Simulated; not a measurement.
Neutral lawrencium inside a hard spherical wall (all orbitals vanish at R), configuration held at [Rn] 5f14 7s2 7p1 and not refilled when levels cross. Calculated with a radial shooting solver on a logarithmic mesh with Libxc functionals: scalar-relativistic Kohn-Sham, LDA (Slater exchange, VWN5 correlation), spin-polarised, spherical densities, finite nucleus; open shells are filled with parallel spins first (spin-orbit coupling, left out, can overturn this in heavy ions); Fermi nuclear charge, rms radius 5.95 fm (estimated from 0.836 A^(1/3) + 0.57 fm). Eigenvalues in eV for spin up, with the zero of energy where the potential of the charges vanishes at infinity; a dash marks a level that is unbound or too diffuse for the functional's potential to be trusted. A positive occupied level is held by the wall or, in an anion where self-interaction has pushed it up, behind a barrier. The pressure on the wall is -dE/dV.

R (bohr)  E (hartree)  kinetic (hartree)    e(6p)    e(5f)   e(7s)  e(6d, empty)   e(7p)  e(6f, empty)  pressure (GPa)
free      -37474.2223          46563.810  -32.639  -14.498  -6.889        -3.294  -2.150             -               0
20        -37474.2222          46563.810  -32.639  -14.498  -6.888        -3.294  -2.149         1.102        < 0.0001
10        -37474.2168          46563.843  -32.336  -14.191  -6.664        -3.038  -1.843         3.665          0.0959
8         -37474.1965          46563.951  -31.754  -13.598  -6.240        -2.540  -1.092         5.898           0.760
7         -37474.1630          46564.121  -31.100  -12.924  -5.715        -1.955  -0.115         7.948            2.44
3         -37469.8679          46581.067  -13.404    6.627  30.733        21.982  56.718        59.999            1740
2.5       -37464.1503          46602.775    1.243   21.627  69.863        43.482  109.04        96.387            6890
1.5       -37377.5329          46898.650   173.41   143.37  477.51        271.77  589.03        390.19          287000

Cost: 8 timed runs behind this needed 0.3 to 0.37 s of wall time each (median 0.34 s), on one thread (processor not recorded).
